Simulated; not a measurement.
Question: Neutral moscovium, [Rn] 5f14 6d10 7s2 7p3. All-electron calculation, non-relativistic Kohn-Sham, exchange-only PBE, spin-polarised, spherical densities, point nucleus. Program: a radial shooting solver on a logarithmic mesh with Libxc functionals. Every spin shell is full or empty, so the densities are truly spherical. Functionals are evaluated on that one density, not self-consistently. Rank these orbital-free kinetic functionals by their error against the exact value of the orbitals, and give that value: Thomas-Fermi, TF + vW, TF + vW/9, TF + vW/5, APBEK, revAPBEK, Thakkar, Pearson, LKT, DePristo-Kress.

Answer: Exact: 43581.9 hartree. From best to worst, with 100 (|E| - |E exact|)/|E exact| (equal figures are ties): APBEK +0.05, revAPBEK +0.16, DePristo-Kress -0.21, TF + vW/9 -0.62, Pearson -0.74, Thakkar -0.87, TF + vW/5 +2.16, Thomas-Fermi -4.10, LKT +13.89, TF + vW +27.22.

Cost: the calculation behind this took 0.54 s (wall time) on one thread (processor not recorded).
